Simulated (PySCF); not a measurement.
Intended: CH$_{5}$Si (SMILES [CH2][SiH3]), doublet, at a GFN2-xTB geometry, M06/6-31G** run with PySCF.

Here is a job for PySCF.
```python
from pyscf import gto, scf, dft

mol = gto.Mole()
mol.atom = '''
C    -0.01711389    0.13861103   -1.25945287
Si    0.00774095   -0.06609183    0.57241213
H     0.88009381    0.20740535   -1.84926448
H     0.03350168    1.24334789    1.24448153
H    -1.19792114   -0.77868484    1.00294438
H     1.20822931   -0.80760657    0.96706573
'''
mol.basis = '6-31g**'
mol.charge = 0
mol.spin = 1
mol.verbose = 4
mol.build()

mf = dft.UKS(mol)
mf.xc = 'm06'
mf.kernel()
```

Output, abridged:

```
Traceback (most recent call last):
  File "input.py", line 16, in <module>
  File "site-packages/pyscf/gto/mole.py", line 2604, in build
  File "site-packages/pyscf/gto/mole.py", line 2392, in nelec
RuntimeError: Electron number 24 and spin 1 are not consistent
Note mol.spin = 2S = Nalpha - Nbeta, not 2S+1
```

Question: Why isn't this the intended calculation, and what should change?

Answer: The line of atom 3 (H) was lost. The program stops before any SCF cycle: `RuntimeError: Electron number 24 and spin 1 are not consistent`. Mend: put the missing hydrogen line back.
```diff
 mol.atom = '''
-C    -0.01711389    0.13861103   -1.25945287
-Si    0.00774095   -0.06609183    0.57241213
-H     0.88009381    0.20740535   -1.84926448
-H     0.03350168    1.24334789    1.24448153
-H    -1.19792114   -0.77868484    1.00294438
-H     1.20822931   -0.80760657    0.96706573
+    C    -0.017114    0.138611   -1.259453
+    Si    0.007741   -0.066092    0.572412
+    H    -0.929594    0.229158   -1.822280
+    H     0.880094    0.207405   -1.849264
+    H     0.033502    1.243348    1.244482
+    H    -1.197921   -0.778685    1.002944
+    H     1.208229   -0.807607    0.967066
 '''
```
The mended run converges to -330.47011 Eh.
